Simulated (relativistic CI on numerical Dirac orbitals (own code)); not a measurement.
Radial Dirac CI calculation of Sg3+.

Command:

```sh
python run_levels.py task.json out
```

Input:

```
atom Sg  Z=106  charge=3  electrons=103
nucleus A=269  rms_radius_fm=5.9666
hamiltonian dirac-coulomb  breit=on  qed=on  c_scale=1
orbitals kli  potential=per-configuration
slater_scale 1
correlation none
mixing on
grid step=0.0125 r_max=80.9
scf mixing=1.3 start=green max_iterations=91 tolerance=2e-08 node_fill=0.05
configurations
  [Rn] 5f14 6d3
  [Rn] 5f14 6d 7s2
end
```

Output:

```
SCF 1: [Rn] 5f14 6d3
 iter      energy (Ha)   residual   last orbital (Ha)
    1    -40634.944556   3.66e+00     -3.02129
    2    -40285.011369   1.43e+01     -0.57553
    3    -40712.923503   9.84e-01     -3.09493
    4    -40720.017228   9.68e-01     -2.13909
    5    -40721.572702   5.19e-01     -1.79883
    6    -40721.482076   5.78e-01     -1.88498
    7    -40721.913758   5.20e-02     -1.19650
    8    -40721.888408   1.45e-01     -1.08446
    9    -40721.932395   4.95e-02     -1.25872
   10    -40721.931591   2.01e-03     -1.21503
   11    -40721.931419   5.28e-04     -1.21385
   12    -40721.931367   9.22e-05     -1.21352
   13    -40721.931355   1.26e-06     -1.21347
   14    -40721.931354   6.76e-06     -1.21347
   15    -40721.931355   1.07e-06     -1.21347
   16    -40721.931355   3.45e-07     -1.21347
   17    -40721.931355   3.34e-09     -1.21347
SCF 2: [Rn] 5f14 6d 7s2
 iter      energy (Ha)   residual   last orbital (Ha)
    1    -40637.679392   3.61e+00     -2.21722
    2    -40308.553221   1.37e+01     -0.74625
    3    -40713.277191   9.90e-01     -2.59650
    4    -40720.107487   9.54e-01     -1.88321
    5    -40721.590958   5.10e-01     -1.64975
    6    -40721.532500   5.52e-01     -1.69234
    7    -40721.838135   2.05e-01     -1.17842
    8    -40721.869531   1.44e-01     -1.21220
    9    -40721.880530   1.17e-01     -1.22622
   10    -40721.900084   3.94e-02     -1.32071
   11    -40721.903591   5.21e-02     -1.26162
   12    -40721.905754   4.89e-02     -1.26504
   13    -40721.905696   5.03e-02     -1.26156
   14    -40721.905894   5.20e-02     -1.25766
   15    -40721.902220   4.17e-03     -1.37178
   16    -40721.902659   2.62e-03     -1.37100
   17    -40721.903705   8.91e-03     -1.37365
   18    -40721.900562   5.63e-03     -1.37278
   19    -40721.902344   2.93e-04     -1.37304
   20    -40721.902128   3.50e-04     -1.37316
   21    -40721.902290   1.05e-04     -1.37311
   22    -40721.902255   2.15e-06     -1.37311
   23    -40721.902255   7.59e-07     -1.37311
   24    -40721.902255   1.79e-07     -1.37311
   25    -40721.902255   9.71e-09     -1.37311
orbital energies (Ha): 5d5/2 -7.9523  5f5/2 -2.3609  5f7/2 -2.2270  6s -4.5049  6p1/2 -3.4055  6p3/2 -2.4718  6d3/2 -1.2827  6d5/2 -1.2135
configuration averages (Ha): Dirac-Coulomb, Breit, QED
  6d3                         -40721.931355   64.050875   46.124228
  6d 7s2                      -40721.902255   64.053192   46.128405
levels: no., configuration, term, J, E (cm-1), weight
   1 6d3                    4F   3/2              0.0  0.77
   2 6d3                    4F   5/2           6499.4  0.94
   3 6d3                    4F   7/2          11413.6  0.82
   4 6d3                    4P   3/2          13599.2  0.39
   5 6d3                    4F   9/2          14319.5  0.49
   6 6d3                    4P   1/2          16366.0  0.72
   7 6d 7s2                 2D   3/2          20878.5  0.55
   8 6d3                    2G   7/2          22083.4  0.79
   9 6d3                    2H   9/2          22999.0  0.56
  10 6d3                    4P   5/2          23205.0  0.72
  11 6d3                    2P   1/2          28665.4  0.72
  12 6d3                    2D   3/2          29383.5  0.31
  13 6d3                    2H   11/2         30413.8  1.00
  14 6d3                    2D   5/2          30880.7  0.38
lowest total energy -40611.880135 Ha
end: converged
```

Against the reference input this run has: SCF mixing 1.3. The reference run ends at -40611.880135 Ha with Breit and QED terms. The iteration limit was 91 against 150. The change (SCF mixing 1.3) leaves the energy and the levels as they were.

With so few configurations and no correlation, terms lie too far apart (by 10 to 50 % or more near neutrality), their order can be wrong, and levels of other configurations are missing.
